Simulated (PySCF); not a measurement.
Species: [NiMe(CO)3]-, C4H3NiO3 (charge -1 and singlet state).
Bonds: Ni1–C2, Ni1–C6, Ni1–C8, Ni1–C10, C6–O7, C8–O9, C10–O11. Hydrogens: H3, H4, H5 on C2.

Level of theory: PBE0-D3(BJ)/def2-SVP geometry optimisation, gas phase in PySCF 2.14.0.

Question: Give the optimised bond lengths and angles.

Answer: 
```csv
bond,length (pm)
Ni1–C2,203.2
"Ni1–C6, Ni1–C8, Ni1–C10",176.2
"C2–H3, C2–H4, C2–H5",110.5
"C6–O7, C8–O9, C10–O11",115.9
```

Bonds in one row agree within 1 pm and their mean is given. A selection of angles:
```csv
angle,degrees
C2–Ni1–C6,101.7
C6–Ni1–C8,116.0
Ni1–C2–H3,111.3
H3–C2–H4,107.5
Ni1–C6–O7,174.1
Ni1–C8–O9,174.7
```

The 4 C–Ni bonds span 1.762 Å (Ni1–C10) to 2.032 Å (Ni1–C2), a spread of 0.270 Å. All 3 C–O bonds measure 1.159 Å. Ni1 (nickel bonded to 4 C) is distorted tetrahedral (angles from 101.7° to 116.3°).

No PBE0-D3(BJ)/def2-SVP frequencies stand behind this structure, so it isn't proved a minimum.

Time: 91 s wall; peak memory 0.54 GiB. Hardware: one thread of an Arm Neoverse V2, no GPU, on a shared host. This is the geometry optimisation.
